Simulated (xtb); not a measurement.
CH3Cd, charge +3, singlet, geometry from GFN2-xTB of the parent state (such geometries of metal compounds can be far from the true shape) (a state made from the parent by changing its charge); xtb 6.7.1 with GFN1-xTB.

Here is a job for xtb.
```
$ xtb mol.xyz --gfn 1 --chrg 3 --uhf 0 --json

# file mol.xyz
5

Cd    -0.24990741    -0.15685804    -0.19594938
C      1.26333355     0.79294976     0.99056455
H      1.79956127    -0.02050473     1.49205259
H      0.72593198     1.44551340     1.68777248
H      1.89006125     1.34647864     0.28235779
```

Problem. Write the output that xtb gives for this input, abridged.

Solution. 
```
   ID    Z sym.   atoms
    1   48 Cd     1
    2    6 C      2
    3    1 H      3-5

           -------------------------------------------------
          |                Calculation Setup                |
           -------------------------------------------------

           -------------------------------------------------
          |                 G F N 1 - x T B                 |
           -------------------------------------------------

          ...................................................
          :                      SETUP                      :
          :.................................................:
          :  # basis functions                  14          :
          :  # atomic orbitals                  14          :
          :  # shells                           10          :
          :  # electrons                         6          :
          :  # halogen bonds                     0          :
          :  max. iterations                   250          :
          :  Hamiltonian                  GFN1-xTB          :
          :  restarted?                      false          :
          :  GBSA solvation                  false          :
          :  PC potential                    false          :
          :  electronic temp.          300.0000000     K    :
          :  accuracy                    1.0000000          :
          :  -> integral cutoff          0.2500000E+02      :
          :  -> integral neglect         0.1000000E-07      :
          :  -> SCF convergence          0.1000000E-05 Eh   :
          :  -> wf. convergence          0.2000000E-04 e    :
          :  Broyden damping             0.4000000          :
          :  net charge                          3          :
          :  unpaired electrons                  0          :
          ...................................................

 iter      E             dE          RMSdq      gap      omega  full diag
   1     -2.2113926 -0.221139E+01  0.447E+00    0.91       0.0  T
   2     -1.8040776  0.407315E+00  0.584E+00    0.00       1.0  T
   3     -2.1931976 -0.389120E+00  0.319E+00    1.39       1.0  T
   4     -2.1964560 -0.325836E-02  0.250E+00    1.28       1.0  T
   5     -2.2138673 -0.174113E-01  0.171E+00    0.85       1.0  T
   6     -2.2061581  0.770919E-02  0.203E+00    1.09       1.0  T
   7     -2.1667359  0.394222E-01  0.364E+00    1.85       1.0  T
   8     -2.0931167  0.736192E-01  0.350E+00    0.00       1.0  T
[...]
 237     -2.2339436 -0.190242E-01  0.624E-01    0.19       1.0  T
 238     -2.1193091  0.114635E+00  0.324E+00    0.01       1.0  T
 239     -2.2036188 -0.843097E-01  0.205E+00    1.15       1.0  T
 240     -2.2259820 -0.223632E-01  0.110E+00    0.41       1.0  T
 241     -2.1571442  0.688378E-01  0.263E+00    0.02       1.0  T
 242     -2.2092154 -0.520712E-01  0.183E+00    1.00       1.0  T
 243     -2.2288933 -0.196778E-01  0.937E-01    0.30       1.0  T
 244     -2.0692620  0.159631E+00  0.389E+00    0.00       1.0  T
 245     -2.1976012 -0.128339E+00  0.229E+00    1.30       1.0  T
 246     -2.2226531 -0.250520E-01  0.127E+00    0.55       1.0  T
 247     -2.2312590 -0.860584E-02  0.683E-01    0.09       1.0  T
 248     -2.2261960  0.506295E-02  0.104E+00    0.40       1.0  T
 249     -2.0732182  0.152978E+00  0.385E+00    0.00       1.0  T
 250     -2.1984908 -0.125273E+00  0.226E+00    1.28       1.0  T

   *** convergence criteria cannot be satisfied within 250 iterations ***

         #    Occupation            Energy/Eh            Energy/eV
      -------------------------------------------------------------
         1        2.0000           -1.3926567             -37.8961
         2        2.0000           -1.2835538             -34.9273
         3        2.0000           -1.2835538             -34.9273 (HOMO)
         4                         -1.2364808             -33.6464 (LUMO)
         5                         -1.0714148             -29.1547
         6                         -0.8487416             -23.0954
         7                         -0.8487416             -23.0954
         8                         -0.8463478             -23.0303
       ...                                ...                  ...
        14                         -0.3270651              -8.8999
      -------------------------------------------------------------
                  HL-Gap            0.0470730 Eh            1.2809 eV
             Fermi-level           -1.2597006 Eh          -34.2782 eV
ERROR STOP

Error termination. Backtrace:

########################################################################
[ERROR] Program stopped due to fatal error
-3- Single point calculation terminated
-2- xtb_calculator_singlepoint: Electronic structure method terminated
-1- scf: Self consistent charge iterator did not converge
########################################################################

abnormal termination of xtb
```

Convergence was not reached.
